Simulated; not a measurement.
Consider the formal loss of a carbene: `CN(C)c1ccccc1` → `[CH2]` (triplet) + `CNc1ccccc1`.

Program: an electronic-structure code. Geometries: PBE0-D4/def2-TZVP. ΔE: electronic, gas phase. CCSD(T)/CBS is the MP2 limit (def2-TZVPP, def2-QZVPP) plus CCSD(T) − MP2 in def2-TZVPP, frozen cores. This one scheme is used for every species. DFT in def2-TZVPP. HSE06 is defined as in plane-wave codes. Triplets are unrestricted, without spin–orbit coupling. One conformer a species, not always the lowest.

| level | ΔE (kJ/mol) |
| --- | --- |
| LDA (SPW92) | 486.9 |
| revPBE-D4 | 403.4 |
| PBE0-D4 | 404.0 |
| HSE06-D4 | 404.1 |
| ωB97X-V | 417.1 |
| BLYP | 381.0 |
| PBE0 | 395.7 |
| HF/def2-SVP | 262.9 |

(1) What does CCSD(T)/CBS give? (An estimate is asked.)

Largest T1 diagnostic among the species: 0.011.

Answers

(1) The program gave: +406.3 kJ/mol. The listed levels differ from it by 80.6, -2.9, -2.3, -2.2, 10.8, -25.3, -10.6, -143.4 kJ/mol.

From r2SCAN to r2SCAN0 (25 % exact exchange), in def2-TZVPP and without D4, ΔE moves by −4.7 kJ/mol. Leaving LDA and LC-ωPBE aside and taking each functional with its dispersion term where it has one, the values, not all of them listed here, spread over 38.6 kJ/mol, from r2SCAN0-D4 to ωB97X-V. LDA lies +82.8 kJ/mol from PBE without D4. At CCSD(T), def2-SVP lies −10.3 kJ/mol from the extrapolated value and def2-TZVPP −9.2 kJ/mol.

CCSD(T)/CBS has its own doubt, a few kJ/mol and more with outer-core shells, so smaller differences from it don't rank the levels.

Wall-clock times of runs on species here (3 to 20 atoms): PBE0-D4/def2-TZVP vibrational analysis, 1.9 s on 2 threads; CCSD(T)/def2-TZVPP single point (3 runs), 1 to 24 s each on 2 threads, plus one NVIDIA H100 GPU for 2 of the runs. The processor was AMD EPYC 7R13. The hosts and some GPUs were shared, so the times are rough. The program was a development build.
